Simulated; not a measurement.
The gradient vanishes at this geometry of [ZrCl3(OH)]+ (point group Cs).

```xyz
6

Zr     0.3212     0.0597    -0.0863
Cl     1.9945     1.3989    -0.8684
Cl     0.8509    -1.4438     1.7435
Cl     0.3252    -2.2644    -0.7845
O     -1.3396     0.8667    -0.0027
H     -2.1521     1.3830    -0.0014
```
Charge +1, spin multiplicity 2.

Question: Minimum or saddle, according to PBE0/def2-TZVP with def2 ECPs, unrestricted?

Answer: Minimum. Harmonic wavenumbers (cm⁻¹): 58, 86, 90, 140, 172, 285 (the lowest ones). No other multiplicity that converged ends lower. At this point <S²> = 0.76. Spin–orbit coupling is left out, which matters for heavy atoms.
